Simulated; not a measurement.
Candidate structures and what became of them. Cl4HSi2, drawn as Cl[Si](Cl)[SiH](Cl)Cl. Multiplicity 2 throughout.

Atoms are numbered as in this geometry, which each start damages in one way:

```xyz
7

Cl     2.1403    -1.7689    -0.5016
Si     1.3058    -0.1757     0.4553
Cl     2.4169     1.4441    -0.0816
Si    -0.9339     0.0598    -0.0709
Cl    -1.8984    -1.4549     0.8614
Cl    -1.5280     1.8084     0.7604
H     -1.5028     0.0872    -1.4230
```
Charge 0, spin multiplicity 2.

The numbers are results of PBE0/def2-TZVP, unrestricted as run, not measurements.

```json
[
 {"": "A", "start": "positions of Si4 and Cl5 exchanged", "first stationary point": "very flat minimum", "final structure": "complex of Cl3Si2 + ClH (closest contact Cl···H 2.5 Å)", "point group": "C1", "ΔE (kcal/mol)": "53.4"},
 {"": "B", "start": "all coordinates scaled by 1.25", "first stationary point": "minimum", "final structure": "same bonds", "point group": "Cs", "ΔE (kcal/mol)": "0.0"},
 {"": "C", "start": "all coordinates scaled by 0.88", "first stationary point": "minimum", "final structure": "same bonds", "point group": "Cs", "ΔE (kcal/mol)": "0.0"},
 {"": "D", "start": "bond Si4-Cl6 stretched by 1.4 A", "first stationary point": "minimum", "final structure": "same bonds", "point group": "Cs", "ΔE (kcal/mol)": "0.0"}
]
```

ΔE is the electronic energy of the final structure above the lowest one found. Bonds are judged by distance (1.2 times the sum of covalent radii, 1.32 for bridging hydrogen, 1.5 where pieces are held stiffly; atoms across a flat four-ring of two O, N, S or halogen bridges, and doubly bridged s-block atoms, are not joined). An optimiser finds the nearest stationary point, so a lower structure may exist.
A: Which piece holds the spin is not read from the run.
A: Distances between the pieces and their soft modes are only loosely converged.
